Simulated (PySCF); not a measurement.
## GeHMe3: computed shieldings and shifts

GeHMe3, C3H10Ge.

Bonds: Ge1-C3 1.956 Å, Ge1-C7 1.957 Å, Ge1-C11 1.956 Å. Ge1 carries H2; C3 carries H4, H5, H6; C7 carries H8, H9, H10; C11 carries H12, H13, H14.

GIAO calculations in PySCF 2.14 on the PBE0-D3(BJ)/def2-SVP structure: isolated species, non-relativistic, equivalent atoms averaged; basis pcSseg-1 (pcSseg-2 on Ge).

**Question.** Give the isotropic shieldings (ppm) with B3LYP, PBE, PBE0.

**Answer.** 
```csv
atoms,environment,B3LYP,PBE,PBE0
Ge1,"germanium bonded to 3 C, H",1351,1329,1394
C3/C7/C11,"carbon bonded to Ge, 3 H",181.0,181.7,186.8
H2,hydrogen on a germanium bonded to 3 C,27.19,26.81,27.05
H4/H5/H6/H8/H9/H10/H12/H13/H14,hydrogen on a carbon bonded to Ge,31.14,30.95,31.04
HOMO–LUMO gap (eV),–,9.02,7.53,9.59
```

**Question.** And the chemical shifts, against references computed in the same way?

**Answer.** 
```tsv
atoms	nucleus, reference	B3LYP	PBE	PBE0
C3/C7/C11	13C, TMS	-1.8	-1.6	-2.4
H2	1H, TMS	4.19	4.39	4.22
H4/H5/H6/H8/H9/H10/H12/H13/H14	1H, TMS	0.24	0.24	0.22
```

**Question.** Which part of the shielding of Ge1 depends on the functional?

**Answer.** Diamagnetic: B3LYP 2759, PBE 2760, PBE0 2760 ppm; paramagnetic: B3LYP -1408, PBE -1431, PBE0 -1366 ppm. The diamagnetic part, set mainly by inner electrons, hardly moves; the paramagnetic part goes with low-lying magnetically allowed excitations and carries the spread.

**Question.** What couplings does PBE/pcJ-1 (pcSseg-1 on Ge) (without the spin–dipole term) give?

**Answer.** 1J(C3,H4) = 122.8, 2J(H4,H5) = -11.8, 2J(H2,C3) = 8.0, 2J(C3,C7) = 2.6, 3J(H2,H4) = 2.6, 3J(C3,H8) = 2.1 Hz (averaged over equivalent pairs; isotopes 13C, 1H).

Relativistic effects, spin–orbit coupling among them, are left out; they matter for Ge and for the light atoms bonded to it.

Wall time of the runs with 14 atoms in the input: B3LYP/pcSseg-1 Ge:pcSseg-2 NMR shielding, 19 s; PBE/pcSseg-1 Ge:pcSseg-2 NMR shielding, 24 s; PBE0/pcSseg-1 Ge:pcSseg-2 NMR shielding, 26 s; PBE/pcJ-1 Ge:pcSseg-1 indirect spin-spin coupling, 28 s. They ran on one thread of Arm Neoverse V1. This isn't a like-for-like benchmark. The hosts were shared, so the times are rough.
